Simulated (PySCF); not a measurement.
Two species compared at the same levels of theory.

First species: C6H7O3PS.
SMILES: `COC(=O)C1=C(SC)P=CO1`

Second species: C6H14O2S.
SMILES: `CCCS(=O)(=O)CCC`

Levels: PBE0/pcSseg-1 for dipole moment, HOMO energy, LUMO energy and HOMO–LUMO gap; GFN2-xTB for rotational constant A and rotational constant C. Geometries: GFN2-xTB. Each structure is a single optimised conformer of the isolated species, non-relativistic unless stated. Electronic properties by PySCF.

Dipoles, sizes and rotational constants follow the conformer. The torsions of the flexible species, by atom-mapped SMILES:
- `[CH3:1][O:2][C:3](=[O:4])[c:5]1[o:6][cH:7][p:8][c:9]1[S:10][CH3:11]`: C1–O2–C3–O4 0°, O2–C3–C5–O6 0°, P8–C9–S10–C11 0°
- `[CH3:1][CH2:2][CH2:3][S:4](=[O:5])(=[O:6])[CH2:7][CH2:8][CH3:9]`: C1–C2–C3–S4 74°, C2–C3–S4–O5 52°, C3–S4–C7–C8 175°, S4–C7–C8–C9 -177°

Values for the first species:

| Quantity | Value |
| --- | --- |
| Dipole moment | 1.35 D |
| HOMO energy | -6.39 eV |
| LUMO energy | -1.59 eV |
| HOMO–LUMO gap | 4.80 eV |
| Rotational constant A | 1.334 GHz |
| Rotational constant C | 0.442 GHz |

Task: Estimate the same properties for the second species, and the change in each.

Result: 
| property | first | second | second less first |
| --- | --- | --- | --- |
| dipole moment | 1.35 D | 4.16 D | +2.81 D |
| HOMO energy | -6.39 eV | -7.99 eV | -1.60 eV |
| LUMO energy | -1.59 eV | 0.98 eV | +2.57 eV |
| HOMO–LUMO gap | 4.80 eV | 8.97 eV | +4.17 eV |
| rotational constant A | 1.334 GHz | 3.493 GHz | +2.159 GHz |
| rotational constant C | 0.442 GHz | 0.673 GHz | +0.231 GHz |

On the first: The dipole equals about 4.5 × 10⁻³⁰ C·m (1 D = 3.33564 × 10⁻³⁰ C·m). GFN2-xTB frequencies show an imaginary mode (43i cm⁻¹), so this geometry is no minimum at that level.

On the second: The dipole equals about 13.9 × 10⁻³⁰ C·m (1 D = 3.33564 × 10⁻³⁰ C·m).

Of two timed runs behind this (PBE0/pcSseg-1 NMR shielding; inputs of 18 to 23 atoms), the shorter took 54 s of wall time and the longer 3.1 min, on one thread (processor not recorded).
